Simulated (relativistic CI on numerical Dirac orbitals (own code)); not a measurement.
# Electric-dipole lines of Hs60+

These numbers are calculated, not measured: Dirac-Coulomb-Breit CI, separate exchange-only KLI orbitals for each configuration, QED by a radiative potential, unscaled Slater integrals (own radial code, finite nucleus).

Configurations in the expansion (outside the closed core [Ar] 3d10): 4s²4p⁶4d¹⁰4f², 4s²4p⁶4d⁹4f³, 4s²4p⁵4d¹⁰4f³, 4s²4p⁶4d¹⁰4f5s, 4s²4p⁶4d¹⁰4f5p, 4s²4p⁶4d¹⁰5s², 4s4p⁶4d¹⁰4f³, 4s²4p⁶4d⁹4f²5s, 4s²4p⁶4d¹⁰5s5p, 4s²4p⁶4d¹⁰4f5d, 4s²4p⁶4d⁹4f²5p, 4s²4p⁶4d¹⁰4f5f, 4s²4p⁶4d¹⁰4f5g, 4s²4p⁶4d¹⁰5p5d, 4s²4p⁵4d¹⁰4f²5s, 4s²4p⁶4d¹⁰4f6s, 4s²4p⁶4d¹⁰4f6p, 4s²4p⁶4d¹⁰4f6d, 4s²4p⁶4d¹⁰4f6f, 4s4p⁶4d¹⁰4f5s², 4s²4p⁶4d¹⁰4f7s, 4s4p⁶4d¹⁰4f²5s, 4s²4p⁶4d¹⁰4f7p, 4s²4p⁶4d¹⁰5s5d, 4s²4p⁶4d⁹5s²5d, 4s²4p⁶4d¹⁰5p², 4s²4p⁶4d⁹5s5p², 4p⁶4d¹⁰4f⁴, 4p⁶4d⁹4f⁵, 4p⁵4d¹⁰4f⁵, 4p⁶4d⁹4f⁴5s, 4s²4p⁶4d¹⁰5d², 4s²4p⁶4d⁹5s5d², 4p⁶4d¹⁰4f²5s², 4p⁶4d⁹4f³5s², 4p⁵4d¹⁰4f³5s², 4p⁶4d¹⁰4f5s²5p. Double excitations out of closed p, d and f shells are left out; levels of such configurations are missing from the list, as are those of other unlisted configurations, and high levels can miss mixing partners. These lack a partner that the ground configuration has and come out too high: 4s²4p⁶4d⁹4f²5p, 4s²4p⁵4d¹⁰4f²5s.

```tsv
λ vac (nm)	Lower	Upper	A (s⁻¹)	E lower (10³ cm⁻¹)	E upper (10³ cm⁻¹)
2.1743	4s²4p⁶4d¹⁰4f² ³F2 [2]	4s²4p⁶4d⁹4f³ ³D°1 [303]	9.96e+12	50.9	4650.1
2.2022	4s²4p⁶4d¹⁰4f² ³H4 [1]	4s²4p⁶4d⁹4f³ ³G°3 [282]	1.35e+13	0.0	4541.0
2.2024	4s²4p⁶4d¹⁰4f² ¹G4 [5]	4s²4p⁶4d⁹4f³ ³D°3 [353]	1.03e+13	320.7	4861.1
2.2052	4s²4p⁶4d¹⁰4f² ³H5 [4]	4s²4p⁶4d⁹4f³ ³G°4 [348]	5.17e+12	295.8	4830.5
2.2118	4s²4p⁶4d¹⁰4f² ³H5 [4]	4s²4p⁶4d⁹4f³ ³G°4 [345]	6.87e+12	295.8	4817.0
2.2145	4s²4p⁶4d¹⁰4f² ¹I6 [7]	4s²4p⁶4d⁹4f³ ¹H°5 [360]	1.31e+13	385.0	4900.6
2.2182	4s²4p⁶4d¹⁰4f² ³F4 [11]	4s²4p⁶4d⁹4f³ ³D°3 [391]	6.77e+12	629.7	5137.9
2.2186	4s²4p⁶4d¹⁰4f² ³H6 [10]	4s²4p⁶4d⁹4f³ ³G°5 [390]	1.44e+13	622.4	5129.8
2.2200	4s²4p⁶4d¹⁰4f² ¹I6 [7]	4s²4p⁶4d⁹4f³ ³H°6 [358]	2.69e+12	385.0	4889.5
2.2288	4s²4p⁶4d¹⁰4f² ¹I6 [7]	4s²4p⁶4d⁹4f³ ¹I°6 [357]	1.19e+13	385.0	4871.6
2.2300	4s²4p⁶4d¹⁰4f² ³F4 [11]	4s²4p⁶4d⁹4f³ ³D°3 [389]	7.81e+12	629.7	5114.0
2.2301	4s²4p⁶4d¹⁰4f² ³H5 [4]	4s²4p⁶4d⁹4f³ ³H°5 [337]	8.74e+12	295.8	4780.0
2.2402	4s²4p⁶4d¹⁰4f² ³P1 [9]	4s²4p⁶4d⁹4f³ ³D°2 [359]	8.20e+12	427.0	4890.8
2.2433	4s²4p⁶4d¹⁰4f² ³H6 [10]	4s²4p⁶4d⁹4f³ ³H°6 [386]	1.35e+13	622.4	5080.2
2.2470	4s²4p⁶4d¹⁰4f² ³H4 [1]	4s²4p⁶4d⁹4f³ ³H°4 [271]	6.73e+12	0.0	4450.4
2.2496	4s²4p⁶4d¹⁰4f² ¹D2 [12]	4s²4p⁶4d⁹4f³ ¹D°2 [392]	9.77e+12	703.2	5148.5
2.2501	4s²4p⁶4d¹⁰4f² ³F4 [11]	4s²4p⁶4d⁹4f³ ³F°4 [385]	1.10e+13	629.7	5074.0
2.2507	4s²4p⁶4d¹⁰4f² ¹G4 [5]	4s²4p⁶4d⁹4f³ ³G°4 [333]	5.92e+12	320.7	4763.7
2.2549	4s²4p⁶4d¹⁰4f² ¹D2 [12]	4s²4p⁶4d⁹4f³ ³D°3 [391]	7.38e+12	703.2	5137.9
2.2593	4s²4p⁶4d¹⁰4f² ³H4 [1]	4s²4p⁶4d⁹4f³ ³H°4 [265]	4.70e+12	0.0	4426.2
2.2733	4s²4p⁶4d¹⁰4f² ³F4 [11]	4s²4p⁶4d⁹4f³ ³G°5 [378]	9.00e+12	629.7	5028.5
2.2851	4s²4p⁶4d¹⁰4f² ³H6 [10]	4s²4p⁶4d⁹4f³ ³I°7 [375]	7.11e+12	622.4	4998.5
2.3212	4s²4p⁶4d¹⁰4f² ³F2 [2]	4s²4p⁶4d⁹4f³ ³F°2 [256]	8.02e+12	50.9	4359.1
2.3223	4s²4p⁶4d¹⁰4f² ³H5 [4]	4s²4p⁶4d⁹4f³ ³I°6 [288]	2.12e+12	295.8	4601.9
2.3360	4s²4p⁶4d¹⁰4f² ³H5 [4]	4s²4p⁶4d⁹4f³ ³I°6 [285]	1.84e+12	295.8	4576.6
2.3409	4s²4p⁶4d¹⁰4f² ¹G4 [5]	4s²4p⁶4d⁹4f³ ¹H°5 [286]	2.37e+12	320.7	4592.5
2.4212	4s²4p⁶4d¹⁰4f² ³H4 [1]	4s²4p⁶4d⁹4f³ ³I°5 [226]	3.93e+12	0.0	4130.1
2.7193	4s²4p⁶4d¹⁰4f² ³H4 [1]	4s²4p⁶4d⁹4f³ ³I°5 [116]	3.21e+12	0.0	3677.4
2.7896	4s²4p⁶4d¹⁰4f² ³H4 [1]	4s²4p⁶4d⁹4f³ ³H°4 [94]	1.68e+12	0.0	3584.8
2.8031	4s²4p⁶4d¹⁰4f² ¹I6 [7]	4s²4p⁶4d⁹4f³ ³I°7 [193]	1.42e+12	385.0	3952.5
```

Terms are leading LS components. Brackets give the number of a level in order of energy, since labels repeat. The list gives strong lines, with weight on those to low levels, without lines whose two gauges differ by over a factor of 2.5, among the lowest 400 of 7924 levels, so that lines to higher ones, which can be the strongest, are missing. Levels whose partners in the same complex of configurations lie outside the list can be far off, and so can their lines. Rates are taken at the computed energies, electric ones in the length gauge.

At this charge energies of transitions that change n are usually good to better than 1 %, and those within a shell (Δn = 0) to a few per cent.

LS names give the leading component of a level, which can be under half, so a name can repeat, a term be missing and a line seem to break the LS rules.

Cost: the calculation behind this took 12 s on one thread of Arm Neoverse V1. The host was shared with other jobs, which can slow a run.
